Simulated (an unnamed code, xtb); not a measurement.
## Two structures of GeH2NOP

We compare I, a singlet given by its coordinates, with II, a singlet given by its coordinates. Both are isolated molecules in the gas phase, relaxed with B3LYP-D3(BJ)/6-311G**.

I (Å):

```xyz
6

Ge   -1.5319   -5.0108    0.1693
N    -0.8796   -3.6065   -0.8827
O    -0.9706   -3.7739    1.4579
P    -0.5695   -2.5170    0.4407
H     0.8651   -2.6161    0.5117
H    -0.9713   -3.3480   -1.8559
```

Close contacts (Å): Ge1–N2 1.87, Ge1–O3 1.87, N2–P4 1.74, O3–P4 1.67, N2–H6 1.01, P4–H5 1.44.

II (Å):

```xyz
6

Ge   -0.1513   -4.7353    0.4026
N    -1.3774   -3.3818   -0.6324
O     0.8021   -2.9006    0.1526
P    -0.2873   -2.1961   -0.7159
H    -2.2756   -3.4006   -1.0990
H    -0.7459   -4.2731    1.8129
```

Close contacts (Å): Ge1–N2 2.10, Ge1–O3 2.08, N2–P4 1.61, O3–P4 1.56, Ge1–H6 1.60, N2–H5 1.01.

Quicker runs give these differences E(II) − E(I): GFN2-xTB +30.6 kJ/mol; HF/STO-3G +149.0 kJ/mol (at GFN2-xTB geometries); r2SCAN-D4/def2-SVP +30.4 kJ/mol (at GFN2-xTB geometries).

Problem. Estimate E(II) − E(I) at the level CCSD(T)/def2-TZVP.

Solution. Calculated at CCSD(T)/def2-TZVP: E(II) − E(I) = +23.7 kJ/mol, so structure I lies lower.

How the difference moves with the method:

```tsv
level	geometry	E(II) − E(I) (kJ/mol)	departure from the last row (kJ/mol)	job, with rough time for the two
GFN2-xTB	GFN2-xTB	+30.6	+6.9	optimisation
HF/STO-3G	GFN2-xTB	+149.0	+125.2	single point, 0.32 s
r2SCAN-D4/def2-SVP	GFN2-xTB	+30.4	+6.7	single point, 3.1 s
B3LYP-D3(BJ)/6-311G**	B3LYP-D3(BJ)/6-311G**	+20.5	−3.2	optimisation, 41 s
HF/def2-TZVP	B3LYP-D3(BJ)/6-311G**	+38.4	+14.6	part of the CCSD(T) run
MP2/def2-TZVP	B3LYP-D3(BJ)/6-311G**	+23.5	−0.2	part of the CCSD(T) run
CCSD(T)/def2-TZVP	B3LYP-D3(BJ)/6-311G**	+23.7		single point, 95 s
```

None of the levels shown reverses the order. The largest departure from CCSD(T)/def2-TZVP is that of HF/STO-3G, 125.2 kJ/mol.

With harmonic frequencies from B3LYP-D3(BJ)/6-311G** (ideal gas, rigid rotor, one conformer each, 298.15 K, 1 atm): the zero-point term adds −4.9 kJ/mol; ΔH is +19.7 and ΔG +17.9 kJ/mol.

The correlated steps freeze 16 core orbitals; the filled d shell of Ge is correlated, in a basis made for valence electrons. Run with the unnamed code, xtb 6.7.1; the last row on 2 threads of Arm Neoverse V2 on a shared host.
